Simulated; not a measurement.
## Cost against result

Saddle point of C$_{3}$H$_{9}$BClFZn, singlet (C₃H₉B ([CH3][B]([CH3])[CH3]) + ZnClF → C₂H₆BCl ([CH3][B]([CH3])[Cl]) + CH₃FZn ([CH3][Zn][F]); bonds formed: B1–Cl6, C2–Zn5; bonds broken: B1–C2, Zn5–Cl6), PBE0-D4/def2-TZVP structure:

```xyz
16
angstrom
B -0.5744 0.2844 -0.0645
C 1.3218 -0.7992 0.4192
C -0.3637 0.7078 -1.5639
C -1.5475 -0.8514 0.4057
Zn 1.4355 1.0575 1.1573
Cl -0.7898 1.8481 1.0503
F 2.6036 2.1580 1.9049
H 2.3921 -0.7994 0.1686
H 0.8453 -1.2492 -0.4457
H 1.1604 -1.4541 1.2771
H -1.2839 1.1918 -1.9107
H 0.4444 1.4255 -1.7243
H -0.1856 -0.1538 -2.2128
H -2.5737 -0.4945 0.2584
H -1.4505 -1.1061 1.4627
H -1.4342 -1.7657 -0.1824
```

Barriers are electronic and count from the start structure reached by relaxing down the imaginary mode.

Basis: as named in each row; cores frozen in the correlated methods. The 3s and 3p shells of Cu and Zn are frozen; filled d shells are correlated. B3LYP uses VWN-RPA correlation. Extrapolation: Hartree–Fock as exp(−7.88 √X), correlation as X^−2.97.

Times are rough, for one single point on 4 threads of a shared host (AMD EPYC 7R13), with one NVIDIA H100 (or a share of it) where marked.

The estimate by CCSD(T) at an estimated basis limit (MP2 extrapolated from triple and quadruple zeta, plus CCSD(T) − MP2 in triple zeta) is 18.98 kcal/mol.

```csv
method,basis,time (s),barrier (kcal/mol),method less estimate
SPW92,def2-SVP,1,12.31,-6.67
PBE-D4,def2-SVP,2,16.18,-2.80
B3LYP-D4,6-31G,2,21.00,2.02
PBE0-D4,def2-SVP,2,18.20,-0.78
HF,STO-3G,3,75.66,56.68
B3LYP-D4,def2-TZVPP,4 (H100),20.82,1.84
r2SCAN0-D4,def2-TZVPP,4 (H100),19.57,0.59
PBE-D4,STO-3G,4,18.68,-0.30
BHLYP-D4,def2-TZVPP,4 (H100),23.83,4.85
PBE0-D4,def2-TZVPP,4 (H100),17.92,-1.06
BLYP-D4,def2-TZVPP,5 (H100),19.09,0.11
PBE-D4,def2-TZVPP,6 (H100),15.66,-3.32
wB97X-V,def2-TZVPP,6 (H100),20.24,1.26
CAM-B3LYP-D4,def2-TZVPP,6 (H100),21.53,2.55
SPW92,def2-TZVPP,6 (H100),12.47,-6.51
r2SCAN-D4,def2-TZVPP,6 (H100),18.24,-0.74
PBE-QIDH,def2-TZVPP,6 (H100),18.21,-0.76
B97M-V,def2-TZVPP,7 (H100),21.22,2.24
wB97M-V,def2-SVP,8,18.90,-0.08
B2PLYP,def2-TZVPP,8 (H100),20.16,1.18
MP2,def2-QZVPP,10 (H100),16.82,-2.16
wB97M-V,def2-TZVPP,10 (H100),19.19,0.21
RPA on PBE,def2-TZVPP,10 (H100),17.67,-1.31
CCSD(T),def2-SVP,14 (H100),20.28,1.30
CCSD(T),def2-TZVPP,20 (H100),18.52,-0.46
```

All methods are single points on the PBE0-D4 structures.

The T1 diagnostic stays at or below 0.014.

Ligand swaps between two centres remove the fluorinated layer in thermal atomic layer etching, and scramble precursors in the gas phase.

Labels in which every atom is bracketed show which atoms are joined, not bond orders.
